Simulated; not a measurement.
Isolated molecules relaxed with PBE0-D4/def2-TZVP; ΔE leaves out vibrations. CBS: MP2 limit from def2 TZ/QZ plus the TZ coupled-cluster correction, frozen cores. This one scheme is used for every species. DFT in def2-TZVPP. HSE06 is defined as in plane-wave codes. One conformer a species, not always the lowest.

Reaction (ligand exchange at a B–N bond): `[SiH3]N([SiH3])B(Cl)Cl` + `CCO` → `CCOB(Cl)Cl` + `[SiH3]N[SiH3]`

```
             level  ΔE (kJ/mol)  difference from CCSD(T)/CBS
       LDA (SPW92)        -24.5                          0.8
           PBE0-D4        -24.4                          0.9
        r2SCANh-D4        -30.2                         -4.9
          HSE06-D4        -24.5                          0.8
          BHLYP-D4        -31.1                         -5.8
           ωB97X-V        -30.0                         -4.7
              BLYP        -42.0                        -16.7
           r2SCANh        -31.6                         -6.3
             HSE06        -29.6                         -4.3
             BHLYP        -41.2                        -15.9
           LC-ωPBE        -32.2                         -6.9
       HF/def2-SVP        -45.1                        -19.8
  CCSD(T)/def2-SVP        -30.7                         -5.4
   CCSD/def2-TZVPP        -30.0                         -4.7
SCS-MP2/def2-QZVPP        -27.8                         -2.5
    CCSD/CBS(def2)        -28.5                         -3.2
       CCSD(T)/CBS        -25.3                            0
```

Largest T1 diagnostic among the species: 0.012.

In def2-TZVPP, CCSD(T) changes the Hartree–Fock value by +21.4 kJ/mol (the triples alone add +3.2 kJ/mol) and MP2 changes it by +24.5 kJ/mol. Leaving LDA and LC-ωPBE aside and taking each functional with its dispersion term where it has one, the values, not all of them listed here, spread over 15.2 kJ/mol, from B97M-V to revPBE-D4. LDA lies +5.2 kJ/mol from PBE without D4. At CCSD(T), def2-SVP lies −5.4 kJ/mol from the extrapolated value and def2-TZVPP −1.5 kJ/mol.

CCSD(T)/CBS has its own doubt, a few kJ/mol and more with outer-core shells, so smaller differences from it don't rank the levels.

Wall times of runs on species here (9 to 12 atoms): revPBE-D4/def2-TZVPP single point (4 runs), 1.8 to 11 s each on 2 to 4 threads; PBE0-D4/def2-TZVPP single point (4 runs), 2.2 to 39 s each on 2 to 4 threads; CCSD(T)/def2-SVP single point (4 runs), 2 to 24 s each on 2 to 4 threads; wB97X-V/def2-TZVPP single point (4 runs), 5.5 to 55 s each on 2 to 4 threads; MP2/def2-QZVPP single point (3 runs), 15 to 66 s each on 2 to 4 threads, plus one NVIDIA H100 GPU for one of the runs; PBE0-D4/def2-TZVP vibrational analysis (3 runs), 63 s to 5 min each on 2 to 4 threads. The processor was AMD EPYC 7R32 (where recorded). Some hosts and some GPUs were shared, and the program was a development build.
